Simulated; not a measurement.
Values are calculated unless marked as measured or tabulated.
Species: Np II. Configuration: [Rn] 5f5 6d1 (not the ground configuration).

Level of theory: scalar-relativistic Kohn-Sham, LDA (Slater exchange, Perdew-Wang correlation), spin-polarised, spherical densities, point nucleus; open shells are filled with parallel spins first (spin-orbit coupling, left out, can overturn this in heavy ions) (a radial shooting solver on a logarithmic mesh with Libxc functionals).

Energy parts (eV):
total: -782406.13
kinetic: 925528.70
electron-nucleus: -1985834.16
Hartree: 290615.41
exchange-correlation: -12716.08

Orbitals (lengths in bohr, moments of r in powers of bohr; <r^-3> diverges for s and p1/2):
orbital  occ.  eigenvalue (eV)  <r^-3>   <1/r>       <r^4>
1s down     1        -119142.7       -   125.4   1.844e-07
1s up       1        -119142.7       -   125.4   1.844e-07
2s up       1        -22371.36       -   29.55  0.00002514
2s down     1        -22371.33       -   29.55  0.00002514
2p up       3        -18508.15   49750   24.48  0.00002318
2p down     3        -18508.12   49750   24.48  0.00002318
3s up       1        -5669.375       -   10.87   0.0008872
3s down     1        -5668.958       -   10.87   0.0008871
3p up       3        -4600.679   12120   9.454    0.001068
3p down     3        -4600.248   12120   9.454    0.001068
3d up       5        -3691.345    1333   8.763   0.0008253
3d down     5        -3690.995    1333   8.763   0.0008252
4s up       1        -1454.525       -   4.749     0.01785
4s down     1        -1454.204       -   4.749     0.01785
4p up       3        -1105.746    3206   4.161     0.02499
4p down     3        -1105.450    3205   4.161     0.02498
4d up       5        -761.1386   322.0   3.759     0.03130
4d down     5        -760.8148   322.0   3.759     0.03126
4f up       7        -397.5615   72.28   3.418     0.03547
4f down     7        -397.1092   72.29   3.418     0.03536
5s up       1        -327.1203       -   2.151      0.3181
5s down     1        -325.6528       -   2.155      0.3159
5p up       3        -218.6002   769.5   1.849      0.5300
5p down     3        -216.7209   774.7   1.854      0.5253
5d up       5        -106.3575   62.83   1.532       1.096
5d down     5        -104.0495   63.42   1.538       1.086
6s up       1         -53.2733       -  0.9118       7.913
6s down     1         -50.6943       -  0.9071       8.098
6p up       3         -27.8147   118.5  0.7137       20.72
6p down     3         -25.6192   114.6  0.7050       21.90
5f up       5          -7.3347   5.682  0.9200       21.67
6d up       1          -6.8287   3.751  0.4097       227.0
6d down     0          -5.5176   3.148  0.3833       328.4
5f down     0          -4.9080   5.457  0.8952       35.37

The highest occupied level is 6d up at -6.829 eV. The density falls to 0.001 e/bohr^3 at r = 4.32 bohr. Spin moment in Bohr magnetons: 6.

Timing: the calculation behind this took 0.48 s of wall time on one thread of Arm Neoverse N1. The host was shared with other jobs, which can slow a run.
